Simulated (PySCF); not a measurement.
Pd(PH3)2(C2Me2), C4H12P2Pd (singlet state).
Bonds: Pd1–P2, Pd1–P6, Pd1–C10, Pd1–C12, C10–C11, C10–C12, C12–C13. Hydrogens: H3, H4, H5 on P2; H7, H8, H9 on P6; H14, H15, H16 on C11; H17, H18, H19 on C13.

Method: PBE0-D3(BJ)/def2-SVP geometry optimisation, gas phase, def2 core potentials past Kr in PySCF 2.14.0; density fitting, grid level 1; the optimiser is geomeTRIC in internal coordinates, started from a GFN2-xTB structure with every atom displaced at random (about 0.03 Å).

Step 10: E = -26379.3447 eV
```
atom  x, y, z in Å  |  force x, y, z in eV/Å
Pd1     0.4388    0.7166    0.0325   -0.128  -0.003  -0.012
P2      2.6183    0.4197   -0.4756    0.212  -0.028   0.057
H3      3.5966    0.7300    0.5205   -0.062  -0.009  -0.049
H4      3.2803    1.1486   -1.5079   -0.010   0.006  -0.012
H5      3.2343   -0.8273   -0.8246   -0.009   0.023  -0.021
P6     -0.7933    2.5566    0.5520    0.005  -0.089   0.011
H7     -0.8249    3.6515   -0.3608   -0.002   0.015   0.033
H8     -0.4791    3.3444    1.6985   -0.010   0.038  -0.023
H9     -2.2066    2.5752    0.7939    0.031   0.031   0.002
C10    -0.7625   -1.3530   -0.6405    0.014   0.004   0.333
C11    -0.6795   -1.5103   -2.0869    0.126   0.060   0.014
C12    -0.8858   -1.3142    0.5793   -0.006   0.072  -0.279
C13    -1.1189   -1.3694    2.0183   -0.031  -0.105  -0.048
H14     0.3737   -1.5711   -2.4082   -0.052  -0.055   0.007
H15    -1.2042   -2.4172   -2.4251   -0.016  -0.013   0.002
H16    -1.1160   -0.6395   -2.5987   -0.056  -0.017  -0.018
H17    -1.7099   -2.2626    2.2882    0.003   0.096  -0.015
H18    -1.6546   -0.4691    2.3577   -0.034  -0.041   0.020
H19    -0.1694   -1.4153    2.5720    0.024   0.014  -0.002
```

Step 11: E = -26379.3717 eV
```
atom  x, y, z in Å  |  force x, y, z in eV/Å
Pd1     0.4183    0.6906    0.0457   -0.143  -0.110  -0.100
P2      2.5680    0.5119   -0.6363    0.101  -0.079   0.009
H3      3.5856    0.7821    0.3271   -0.009   0.005  -0.018
H4      3.1614    1.3117   -1.6578   -0.024   0.025   0.002
H5      3.1872   -0.6979   -1.0936    0.011   0.022  -0.018
P6     -0.7199    2.5306    0.7293   -0.006   0.046   0.075
H7     -0.7760    3.6535   -0.1470    0.000   0.001  -0.005
H8     -0.2420    3.2759    1.8481   -0.015   0.022  -0.003
H9     -2.0955    2.6428    1.1199    0.018  -0.021   0.000
C10    -0.7220   -1.4169   -0.6411    0.073   0.050   0.424
C11    -0.5249   -1.6700   -2.0625    0.037   0.057  -0.013
C12    -0.9437   -1.3193    0.5627    0.036   0.186  -0.311
C13    -1.3125   -1.2895    1.9748   -0.094  -0.045  -0.098
H14     0.5482   -1.7512   -2.2971   -0.016  -0.060   0.002
H15    -1.0282   -2.5980   -2.3764    0.006  -0.021   0.000
H16    -0.9216   -0.8394   -2.6665   -0.027  -0.026   0.001
H17    -1.9311   -2.1634    2.2386    0.046  -0.007   0.022
H18    -1.8929   -0.3801    2.1972    0.011  -0.016   0.020
H19    -0.4213   -1.2798    2.6195   -0.007  -0.029   0.014
```

Step 12: E = -26379.4078 eV
```
atom  x, y, z in Å  |  force x, y, z in eV/Å
Pd1     0.3918    0.6600    0.0621   -0.157  -0.299  -0.194
P2      2.4876    0.6466   -0.8214   -0.106  -0.164   0.010
H3      3.5589    0.8630    0.0891    0.071   0.029   0.019
H4      2.9818    1.5472   -1.8112   -0.040   0.049   0.019
H5      3.1006   -0.4970   -1.4311    0.023   0.026  -0.014
P6     -0.5974    2.4957    0.9462    0.104   0.134   0.141
H7     -0.6906    3.6493    0.1147   -0.017  -0.008  -0.060
H8      0.0734    3.1908    1.9973   -0.015  -0.012   0.020
H9     -1.8930    2.7040    1.5243   -0.024  -0.072   0.001
C10    -0.6688   -1.4849   -0.6352    0.003   0.229   0.913
C11    -0.3399   -1.8735   -2.0008   -0.093   0.004  -0.054
C12    -1.0183   -1.3120    0.5367    0.253   0.287  -0.782
C13    -1.5568   -1.1993    1.8894   -0.155   0.030  -0.140
H14     0.7461   -1.9921   -2.1249    0.036  -0.037  -0.007
H15    -0.8321   -2.8233   -2.2665    0.030  -0.013  -0.003
H16    -0.6703   -1.1088   -2.7213    0.009  -0.011   0.023
H17    -2.2074   -2.0543    2.1263    0.064  -0.134   0.078
H18    -2.1753   -0.2918    1.9745    0.058   0.027   0.015
H19    -0.7529   -1.1263    2.6365   -0.044  -0.066   0.017
```

Step 13: E = -26379.4333 eV
```
atom  x, y, z in Å  |  force x, y, z in eV/Å
Pd1     0.3527    0.6100    0.0553   -0.059  -0.515  -0.288
P2      2.4518    0.8691   -0.8994   -0.627  -0.219  -0.189
H3      3.5227    1.0919   -0.0084    0.266   0.058   0.156
H4      2.7759    1.9423   -1.7814   -0.020   0.058   0.069
H5      3.1477   -0.0947   -1.6962    0.040  -0.022   0.046
P6     -0.4082    2.4809    1.0865    0.243   0.339   0.112
H7     -0.4694    3.6562    0.2805   -0.065  -0.055  -0.147
H8      0.4500    3.1296    2.0282    0.020  -0.113   0.065
H9     -1.5771    2.8559    1.8210   -0.146  -0.149   0.038
C10    -0.6414   -1.5212   -0.6379    0.658  -0.016  -0.674
C11    -0.2844   -2.1315   -1.9150   -0.402  -0.178  -0.078
C12    -1.0831   -1.2773    0.4755   -0.218   0.703   0.729
C13    -1.7693   -1.1979    1.7596   -0.164   0.324  -0.030
H14     0.7836   -2.3630   -1.9735    0.211   0.064  -0.023
H15    -0.8389   -3.0811   -2.0328    0.075   0.056   0.002
H16    -0.5591   -1.4952   -2.7711    0.121   0.056   0.070
H17    -2.4320   -2.0554    1.9077    0.038  -0.413   0.140
H18    -2.4303   -0.3188    1.7957    0.126   0.142  -0.021
H19    -1.0537   -1.1063    2.5903   -0.096  -0.120   0.024
```

**Question.** Estimate the geometry and energy of step 14. (The exact step hangs on the optimiser's Hessian estimate; all steps are aligned on step 13, rigid shifts and turns removed.)

**Answer.** E = -26379.4671 eV, largest force 2.419 eV/Å
```
atom  x, y, z in Å  |  force x, y, z in eV/Å
Pd1     0.3180    0.5474    0.0690   -0.232  -0.812  -0.390
P2      2.3051    1.0073   -1.0312   -0.575  -0.301  -0.167
H3      3.4356    1.1758   -0.2036    0.279   0.059   0.126
H4      2.5353    2.1704   -1.8259   -0.046   0.046   0.094
H5      2.9559    0.1454   -1.9682    0.058  -0.022   0.030
P6     -0.2373    2.3969    1.2418    0.261   0.450   0.150
H7     -0.3662    3.5863    0.4655   -0.094  -0.033  -0.139
H8      0.7763    2.9967    2.0526    0.028  -0.121   0.065
H9     -1.2676    2.8116    2.1455   -0.142  -0.166   0.043
C10    -0.5871   -1.5875   -0.6217   -0.581   1.012   2.119
C11    -0.1148   -2.2845   -1.8145   -0.458  -0.232  -0.118
C12    -1.1579   -1.2703    0.4575    1.305   0.203  -1.975
C13    -1.9812   -1.1053    1.6518   -0.228   0.194  -0.138
H14     0.9511   -2.5256   -1.7541    0.197   0.053   0.006
H15    -0.6697   -3.2341   -1.9250    0.078   0.009  -0.012
H16    -0.2955   -1.7045   -2.7340    0.107   0.066   0.099
H17    -2.6593   -1.9536    1.7841    0.006  -0.409   0.206
H18    -2.6423   -0.2310    1.5487    0.143   0.135  -0.011
H19    -1.3611   -0.9478    2.5467   -0.105  -0.130   0.012
```

The energy changes by -0.0338 eV. The first-order estimate −F·Δx gives -0.0873 eV and the mean of the old and new forces, exact on a quadratic surface, -0.0199 eV. The step makes an angle of 88° with the force vector and moves no atom by more than 0.451 Å.

The cost below is that of the whole optimisation. Time: 17 min; peak memory 0.81 GiB. Hardware: an Intel Xeon at 2.70 GHz with one thread, shared host with 64 logical CPUs at a one-minute load of 62.
